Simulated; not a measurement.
Family: H-ended Si [110] rods of face-fused adamantane cages. All species are isolated molecules in the gas phase. Each species was relaxed from one start; no search for lower structures was made at this level.

The numbers are results of an electronic-structure code with PBE0-D3(BJ)/def2-SVP // PBE-D3(BJ)/def2-SVP, not measurements.

| species | vertical ionisation energy (Delta-SCF) (eV) | HOMO–LUMO gap (eV) | HOMO (eV) | dipole moment (D) |
|---|---|---|---|---|
| Si14H20 rod of 2 cages | 8.49 | 6.09 | -7.34 | 0.00 |
| Si18H24 rod of 3 cages | 8.18 | 5.70 | -7.13 | 0.05 |
| Si22H28 rod of 4 cages | 7.89 | 5.30 | -6.91 | 0.00 |
| Si30H36 rod of 6 cages | 7.50 | 4.75 | -6.63 | 0.00 |
